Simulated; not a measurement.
def2 core potentials replace the inner electrons of Sn.

Species: C2H8O3Sn, SMILES `C[CH2][Sn]([OH])([OH])[OH]` (charge 0, multiplicity 1), formula C₂H₈O₃Sn.

Task: How many basis functions does frozen-core CCSD(T)/def2-TZVPP // PBE0-D3(BJ)/def2-SVP use, how many core orbitals are frozen, and how many electrons are correlated?

Result: 317 basis functions and 9 frozen orbitals, which leaves 48 correlated electrons (filled d shells below the valence shell are correlated). Core time is roughly one hour.
